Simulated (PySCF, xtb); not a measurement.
C₂H₉AlGe, SMILES [CH3][Al]([CH3])[GeH3].

GFN2-xTB in xtb at its own geometry gives an orbital gap of 4.09 eV and a dipole moment of 2.94 D.

The structure is a stationary point at B3LYP-D3(BJ)/def2-SVP.

What does PBE/def2-TZVP in PySCF give? (The exact figures need the calculation; the answer reports its results.)

gap 4.00 eV (levels -6.07 and -2.07 eV), dipole 1.58 D.
